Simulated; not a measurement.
Compare A (`[CH3][AlH][NH][AlH2]`) with its isomer B (`[CH3][Al]([NH2])[AlH2]`).

Program: an electronic-structure code. Geometries: PBE0-D4/def2-TZVP. ΔE: electronic, gas phase. CCSD(T)/CBS adds triple-zeta CCSD(T) − MP2 to the extrapolated MP2 energy (def2 sets, frozen cores). Functionals use def2-TZVPP. B3LYP here is the variant with VWN-RPA as its local correlation; programs differ in this. Each species was taken in one conformer, which may not be the lowest.

Question: Which isomer does CCSD(T)/CBS put lower? Give the gap. (An estimate is asked.)

Answer: the program gave: A, by 24.1 kcal/mol.

Question: Give E(B) − E(A) in kcal/mol with CCSD(T)/def2-SVP, PBE-D4, CCSD(T)/def2-TZVPP, B3LYP-D4, BLYP-D4, MP2/def2-TZVPP, CCSD/def2-TZVPP. (Best estimate.)

Answer: the program gave: CCSD(T)/def2-SVP 26.4, PBE-D4 20.4, CCSD(T)/def2-TZVPP 24.2, B3LYP-D4 24.8, BLYP-D4 24.5, MP2/def2-TZVPP 27.0, CCSD/def2-TZVPP 24.1. None reverses the order clearly.

Question: Does the order hold for the free energy at 298.15 K (harmonic terms from PBE0-D4)? (An estimate is asked.)

Answer: the program gave: Yes: G(B) − G(A) = +24.4 kcal/mol, for one conformer each. Modes under 60 cm⁻¹, often nearly free rotors, make the harmonic entropy too high.

Largest T1 diagnostic: 0.011.

At CCSD(T), def2-SVP lies +2.3 kcal/mol from the extrapolated value and def2-TZVPP +0.1 kcal/mol. From BLYP to BHLYP (50 % exact exchange), in def2-TZVPP and without D4, E(B) − E(A) moves by +1.8 kcal/mol.

Wall-clock times of runs on species here (11 atoms): BLYP-D4/def2-TZVPP single point (2 runs), 2.6 to 3.5 s each; PBE-D4/def2-TZVPP single point (2 runs), 3.3 to 4.3 s each; PBE0-D4/def2-TZVP relaxation (2 runs), 41 to 70 s each; CCSD(T)/def2-TZVPP single point (2 runs), 6.6 to 8.9 min each. They ran on 2 threads of Arm Neoverse V1 or Arm Neoverse V2. The hosts were shared, and the program was a development build.
